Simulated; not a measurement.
`C[O][Al]([SH])[Br]` + H₂O → `C[O][Al]([OH])[Br]` + H₂S  (formal hydrolysis of the Al–S bond)

Gas-phase electronic energies from the program, PBE0-D4/def2-TZVP geometries. CBS: MP2 limit from def2 TZ/QZ plus the TZ coupled-cluster correction, frozen cores. This one scheme is used for every species. Functionals use def2-TZVPP. For Br outer-core shells are correlated without core-valence functions, which leaves a few kJ/mol of doubt a bond. Scalar relativity is left out up to krypton. One conformer a species, not always the lowest.

```tsv
level	ΔE (kJ/mol)	difference from CCSD(T)/CBS
PBE0-D4	-11.8	5.0
r2SCANh-D4	-19.0	-2.2
r2SCAN0-D4	-18.2	-1.4
ωB97X-V	-21.5	-4.7
PBE	-14.8	2.0
r2SCANh	-19.8	-3.0
BHLYP	-28.0	-11.2
CAM-B3LYP	-30.4	-13.6
LC-ωPBE	-20.9	-4.1
RPA@PBE/def2-TZVPP	-24.1	-7.3
HF/def2-SVP	-26.7	-9.9
CCSD/def2-SVP	-26.6	-9.8
SCS-MP2/def2-TZVPP	-24.3	-7.5
CCSD/def2-TZVPP	-23.8	-7.0
HF/CBS(def2)	-30.8	-14.0
MP2/CBS(def2)	-14.9	1.9
CCSD(T)/CBS	-16.8	0
```

Largest T1 diagnostic among the species: 0.010.

In def2-TZVPP, CCSD(T) changes the Hartree–Fock value by +7.9 kJ/mol (the triples alone add +2.4 kJ/mol) and MP2 changes it by +9.8 kJ/mol. At CCSD(T), def2-SVP lies −8.3 kJ/mol from the extrapolated value and def2-TZVPP −4.6 kJ/mol. The D4 term adds +4.3 kJ/mol with B3LYP and +2.5 kJ/mol with PBE0; it sums over pairs of atoms, weighted by their polarisabilities, and B3LYP, whose exchange is more repulsive, gets the larger term.

B3LYP here is the variant with VWN-RPA as its local correlation; programs differ in this.

CCSD(T)/CBS has its own doubt, a few kJ/mol and more with outer-core shells, so smaller differences from it don't rank the levels.

Wall times of runs on species here (3 to 9 atoms): PBE0-D4/def2-TZVPP single point (4 runs), 0.2 to 3.2 s each; r2SCAN0-D4/def2-TZVPP single point (4 runs), 0.4 to 5.5 s each; PBE0-D4/def2-TZVP relaxation (4 runs), 0.6 to 45 s each; PBE0-D4/def2-TZVP vibrational analysis (4 runs), 0.8 s to 2.3 min each. They ran on 2 to 4 threads of Intel Xeon at 2.6 GHz (where recorded). Some hosts were shared with other jobs. The program was a development build.
